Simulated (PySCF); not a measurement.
C$_{4}$F$_{5}$, charge +1, singlet, geometry from GFN2-xTB (a state made from the parent by changing its charge), with bond 1-2 at 1.3 times its length. Base run: PySCF with DF-TPSS/def2-SVP.

PySCF was given this input:
```python
from pyscf import gto, scf, dft

mol = gto.M(
    atom='''
F     2.99638507    1.08967455    0.18216685
C     1.89924300   -0.14719018    0.45865476
F     2.36405156   -1.08724520    1.20896925
C     0.64006218   -0.09860538    0.05832470
C    -0.52668321   -0.19666362   -0.59364375
F    -0.63406909   -0.77543006   -1.77271807
C    -1.74391453    0.32039394   -0.05729816
F    -2.85123199    0.23536623   -0.66027478
F    -1.80108722    0.90444162    1.06736016
''',
    basis='def2-svp',
    charge=1,
    verbose=4,
)

mf = dft.RKS(mol)
mf.xc = 'tpss'
mf = mf.density_fit(auxbasis='def2-universal-jkfit')
mf.kernel()
mf.analyze()
```

The base run was repeated with changes; each row names its change, and settings that it needs were set with it.

```
change                                       ΔE vs base (µEh)  SCF cycles                outcome
-------------------------------------------  ----------------  ----------  ---------------------
base                                                      0.0          17              converged
init_guess = atom                                         0.0          14              converged
init_guess = vsap                                         0.0          15              converged
init_guess = 1e                                           0.0          22              converged
init_guess = sap                                          0.0          22              converged
conv_tol = 1e-11                                          0.0          20              converged
conv_tol = 1e-12                                          0.0          24              converged
diis = off (with mf.max_cycle = 100)                        -         100          not converged
diis_space = 4                                            0.0          28              converged
level_shift = 0.3 (with mf.max_cycle = 100)               0.0          32              converged
DIIS = EDIIS                                                -          50          not converged
diis_space = 20                                           0.0          15              converged
solver = newton; init_guess = 1e                            -           -  cut at the time limit
```
